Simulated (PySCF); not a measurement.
Isomers of C9H8, mass 116.063 u with the commonest isotopes. Level of theory: PBE0-D3(BJ)/def2-SVP geometry optimisation, gas phase (PySCF). One conformer each, none proved a minimum here; rigid rotors.

Question: Order these by out-of-plane moment Σ m c² = (Ia + Ib − Ic)/2, largest first.
A. `C#CC1=C[C@H]2C=C[C@@H]1C2`
B. `C1C2(C=CC=1)C=CC=C2`
C. indene, `C1=Cc2ccccc2C1`
D. `C#CC1=C[C@@]2(C)C=C[C@@H]12`

Answer: B (59.72 u·Å²), A (53.69 u·Å²), D (33.51 u·Å²), C (1.57 u·Å²).

Question: Order these by rotational constant C, largest first.
A. `[CH:1]#[C:2]/[CH:3]=[C:4](\[C:5]#[CH:6])[C:7](=[CH2:8])[CH3:9]` with C3–C4–C7–C8 180°
B. `C#CC1=C[C@@]2(C)C=C[C@@H]12`
C. `C#Cc1ccccc1C` (2-ethynyltoluene)
D. `C#Cc1cccc(C)c1` (3-ethynyltoluene)
E. `C1=CC2(C=C1)C=CC=C2`
F. 1-phenyl-1-propyne (`CC#CC1=CC=CC=C1`)
G. indene (`c1c2C=CCc2ccc1`)
H. `C#CC1=C[C@H]2C=C[C@@H]1C2`

Answer: E (1327 MHz), H (1235 MHz), G (1124 MHz), B (1033 MHz), C (986.6 MHz), D (879.5 MHz), A (819.4 MHz), F (717.9 MHz).

Question: Order these by rotational constant A, smallest first.
A. indene, `C1=Cc2ccccc2C1`
B. 1-phenyl-1-propyne (`CC#Cc1ccccc1`)
C. 3-ethynyltoluene (`c1cc(C#C)cc(C)c1`)
D. `[CH:1]#[C:2]/[CH:3]=[C:4](\[C:5]#[CH:6])[C:7](=[CH2:8])[CH3:9]` with C3–C4–C7–C8 180°
E. `C1=CC2(C=C1)C=CC=C2`
F. `C#Cc1ccccc1C` (2-ethynyltoluene)
G. `C1(C=CC(C)=C1)=C1C=C1`

Answer: D (2509 MHz), F (2898 MHz), C (3302 MHz), A (3788 MHz), E (4230 MHz), G (5164 MHz), B (5491 MHz).

| SMILES | point group | Ia (u·Å²) | Ib (u·Å²) | Ic (u·Å²) | κ | μa (D) | μb (D) | μc (D) |
| --- | --- | --- | --- | --- | --- | --- | --- | --- |
| C1=Cc2ccccc2C1 | Cs | 133.43 | 319.27 | 449.56 | -0.66 | 0.61 | 0.45 | 0.00 |
| C1=CC2(C=C1)C=CC=C2 | D2d | 119.47 | 380.71 | 380.73 | -1.00 | 0.00 | 0.00 | 0.00 |
| CC#Cc1ccccc1 | near Cs | 92.03 | 615.12 | 703.96 | -0.96 | 0.53 | 0.00 | 0.01 |
| C#Cc1cccc(C)c1 | near Cs | 153.05 | 424.76 | 574.65 | -0.74 | 1.03 | 0.06 | 0.03 |
| C#CC1=C[C@H]2C=C[C@@H]1C2 | C1 | 130.98 | 385.70 | 409.31 | -0.94 | 0.75 | 0.06 | 0.01 |
| C#Cc1ccccc1C | Cs | 174.37 | 341.03 | 512.26 | -0.48 | 0.29 | 0.42 | 0.00 |
| C#C/C=C(\C#C)C(=C)C | Cs | 201.40 | 418.57 | 616.79 | -0.54 | 0.54 | 0.21 | 0.00 |
| CC1=CC(=C2C=C2)C=C1 | Cs | 97.87 | 525.28 | 619.99 | -0.93 | 4.18 | 0.75 | 0.00 |
| C#CC1=C[C@@]2(C)C=C[C@@H]12 | C1 | 136.10 | 420.37 | 489.45 | -0.87 | 0.66 | 0.05 | 0.02 |

Cost: 9 timed runs behind this (PBE0-D3(BJ)/def2-SVP geometry optimisation; inputs of 17 atoms) took 35 s to 2.9 min of wall time each (median 60 s), on one thread of various Arm Neoverse and Intel Xeon processors (where recorded). Some hosts were shared, so the times are rough.
